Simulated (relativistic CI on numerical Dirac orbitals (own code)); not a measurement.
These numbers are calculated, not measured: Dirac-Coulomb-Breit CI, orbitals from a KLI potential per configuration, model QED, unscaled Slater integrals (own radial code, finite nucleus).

CI space (outside the closed core [Ne]): 3s²3p⁶3d, 3s²3p⁵3d², 3s3p⁶3d², 3s²3p⁶4s, 3s²3p⁶4p, 3s²3p⁶4d, 3s²3p⁵3d4s, 3s²3p⁶4f, 3s²3p⁵3d4p, 3s²3p⁵3d4d, 3s²3p⁶5s, 3s²3p⁵3d4f, 3s3p⁶3d4s, 3s²3p⁶5p, 3s²3p⁶5d, 3s²3p⁶5f, 3s²3p⁶5g, 3s3p⁶3d4p, 3s3p⁶4s², 3s²3p⁵3d5s, 3s²3p⁶6s, 3p⁶3d³, 3p⁵3d⁴, 3p⁵3d³4s, 3p⁶3d²4s, 3p⁵3d²4s². Double excitations out of closed p, d and f shells are left out; levels of such configurations are missing from the list, as are those of other unlisted configurations, and high levels can miss mixing partners. These lack a partner that the ground configuration has and come out too high: 3s²3p⁵3d4p, 3s²3p⁵3d4d, 3s²3p⁵3d4f, 3s²3p⁵3d5s.

At this charge energies of transitions that change n are usually good to better than 1 %, and those within a shell (Δn = 0) to a few per cent.

Outline of the computed level scheme of Fl XCVI. Lowest level of each configuration: 3s²3p⁶3d ²D3/2 at 0.00 eV; 3s²3p⁵3d² ⁴D°3/2 at 454.43 eV; 3s3p⁶3d² ⁴F3/2 at 4115.19 eV.

Some strong electric-dipole decays among the lowest 45 levels: 3s3p⁶3d² ⁴P1/2 → 3s²3p⁵3d² ²P°3/2 (3.4e+14 s⁻¹); 3s²3p⁵3d² ²D°3/2 → 3s²3p⁶3d ²D3/2 (3.3e+14 s⁻¹); 3s3p⁶3d² ⁴F5/2 → 3s²3p⁵3d² ²G°7/2 (2.4e+14 s⁻¹); 3s²3p⁵3d² ²P°3/2 → 3s²3p⁶3d ²D5/2 (2.1e+14 s⁻¹); 3s²3p⁵3d² ²D°5/2 → 3s²3p⁶3d ²D5/2 (2.1e+14 s⁻¹); 3s²3p⁵3d² ²F°7/2 → 3s²3p⁶3d ²D5/2 (2.0e+14 s⁻¹); 3s²3p⁵3d² ²P°1/2 → 3s²3p⁶3d ²D3/2 (1.6e+14 s⁻¹); 3s3p⁶3d² ⁴F3/2 → 3s²3p⁵3d² ⁴D°3/2 (1.3e+14 s⁻¹).

LS names give the leading component of a level, which can be under half, so a name can repeat, a term be missing and a line seem to break the LS rules.

Cost: the run behind this took 1.7 s of wall time on one thread of Arm Neoverse V2. The host was shared, so the time is rough.
